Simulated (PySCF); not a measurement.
How methods differ on the ionisation energy of Mt¹⁰⁰⁺

Mt¹⁰⁰⁺ [He] 2s2 2p5 (2P) → Mt¹⁰¹⁺ [He] 2s2 2p4 (3P), as a difference of total energies. Computed with PySCF 2.14 in an even-tempered Gaussian basis (17 s from 100 bohr⁻², ratio 2.2; 14 p from 130 bohr⁻², ratio 2.2; 5 d from 490 bohr⁻², ratio 2.4; 5 f from 740 bohr⁻², ratio 2.4; 4 g from 1100 bohr⁻², ratio 2.4), with scalar relativity by spin-free X2C-1e. Correlated levels: nothing frozen; virtual orbitals above 40 to 60 times the deepest correlated orbital energy dropped. The calculations carry no spin-orbit coupling.

```tsv
method	ionisation energy (eV)
UHF	39703.9
LDA	39691.6
PBE	39702.4
PBE0	39703.2
r2SCAN	39712.9
B2PLYP	39705.5
r2SCANh	39712.1
MP2 (all electrons)	39706.1
SCS-MP2 (all electrons)	39706.1
```

Problem. How much does correlation contribute at MP2 (all electrons)?

Solution. 39706.1 − (39703.9) = 2.2 eV, measured against UHF.

Spin-orbit coupling is strong in these open shells (close to jj coupling). The scalar numbers leave it out and a first-order estimate fails, so it can dominate the gap to the real levels.

For this ion Breit and QED terms and the two-electron picture change, all absent here, outweigh the differences among the correlated methods.

For comparison: 37200 ± 500 eV (theoretical estimate listed by NIST; NIST Atomic Spectra Database, ionization energies).
